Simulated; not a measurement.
The input:
Input:
```yaml
crystal:
  periodic: [false, false, false]
  atoms:
    - {symbol: F, position_ang: [-0.00000000, -0.00000000, -1.11677952]}
    - {symbol: S, position_ang: [0.00000000, 0.00000000, 0.62818848]}
basis:
  gaussian:
    orbitals: def2-SVPD
hamiltonian:
  xc: {name: wB97X}
total_charge: -1
```

Q: Predict the number of basis functions from WB97X/def2-SVPD run with an electronic-structure code.

A: 50

Q: Give the total energy at the level WB97X/def2-SVPD.

A: -497.8276 Eh

A gas-phase anion may not be bound at this level; its values then depend on the basis.
